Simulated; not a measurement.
System: C₃H₁₁NOSi, charge 0, multiplicity 1. 
Geometry from a B3LYP-D3(BJ)/def2-TZVP optimisation:
```xyz
17

C     -3.1996    -0.6592    -1.2456
C     -2.1758    -0.3717    -0.1515
C     -0.7736    -0.2040    -0.7069
O      0.1338     0.0609     0.3547
Si     1.7508     0.3001     0.1308
N      2.5761     0.5959     1.5947
H     -4.1998    -0.7763    -0.8266
H     -3.2396     0.1528    -1.9757
H     -2.9572    -1.5779    -1.7852
H     -2.4437     0.5381     0.3917
H     -2.1629    -1.1828     0.5811
H     -0.4721    -1.1148    -1.2407
H     -0.7553     0.6204    -1.4317
H      1.9389     1.4777    -0.7505
H      2.3298    -0.9173    -0.4869
H      2.7537    -0.1507     2.2477
H      2.4875     1.4810     2.0681
```

Computed values are from the program. Valence correlation only, unless marked. UHF or UKS for open shells. Spin-orbit coupling is left out. Non-relativistic. CBS(X,Y): correlation extrapolated as X^-3; Hartree-Fock from the larger set.

Q: What is the total energy at CCSD(T)/CBS(cc-pV(T+d)Z,cc-pV(Q+d)Z)?

A: -539.7878 Eh.

Q: What is the dipole moment at CCSD(T)/aug-cc-pV(D+d)Z?

A: 0.66 D.

Q: What is the atomisation energy De at CCSD(T)/CBS(cc-pV(T+d)Z,cc-pV(Q+d)Z)?

A: 6423.5 kJ/mol.

Q: What is the T1 diagnostic at CCSD/cc-pV(Q+d)Z?

A: 0.010.
